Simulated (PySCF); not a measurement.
**Si 2p3/2 core levels and what the atom is bonded to**

Gas-phase molecules, one conformer each, relaxed by PBE0-D3(BJ)/def2-SVP with no frequency check. Core levels by delta-SCF with SCAN, pcX-2 on the ionised atom and pcseg-1 elsewhere, spin-free X2C (2p3/2 is the spin-free 2p value less a third of a first-order spin-orbit splitting); energies from the vacuum level.

```
               structure (SMILES)            Si bonded to  mean electronegativity of these (Pauling)  Si 2p3/2 (eV)
[SiH3][GaH-]1[NH2+][GaH2-][NH2+]1              1 Ga + 3 H                                       2.10         105.99
             F[SiH]([GeH3])[GeH3]        1 F + 2 Ge + 1 H                                       2.55         107.56
     N[Si]([SiH3])([SiH3])O[SiH3]        1 N + 1 O + 2 Si                                       2.57         106.82
           [SiH3]N[SiH2][O][GeH3]         1 N + 1 O + 2 H                                       2.72         107.26
             F[Si](Cl)(Cl)B[SiH3]        1 B + 2 Cl + 1 F                                       3.08         109.21
   [SiH3]O[Si](P)(O[SiH3])O[SiH3]               3 O + 1 P                                       3.13              ?
            N[Si](N)(N)OP(N)(N)=O               3 N + 1 O                                       3.14         107.48
              N[Si](F)(Cl)C[SiH3]  1 C + 1 Cl + 1 F + 1 N                                       3.18         108.48
                   CO[Si](N)(O)OC               1 N + 3 O                                       3.34         107.79
```

Problem. Fit a straight line to the complete rows and predict the core level of Si in [SiH3]O[Si](P)(O[SiH3])O[SiH3], bonded to 3 O + 1 P.

Solution. E = 102.516 + 1.784·χ (8 points, rms 0.59 eV, correlation 0.763). At 3.13 this gives 108.10 eV; the calculation itself gave 108.06 eV, so the fit is off by 0.04. The points scatter widely, so the line says little.

For scale, for [SiH3]O[Si](P)(O[SiH3])O[SiH3]: hardware: 1 thread of Intel Xeon 6975P-C (x86_64), shared host; wall time 59 s, peak memory 1 GiB, launched as `OMP_NUM_THREADS=1 python cluster_run.py task.json out`.
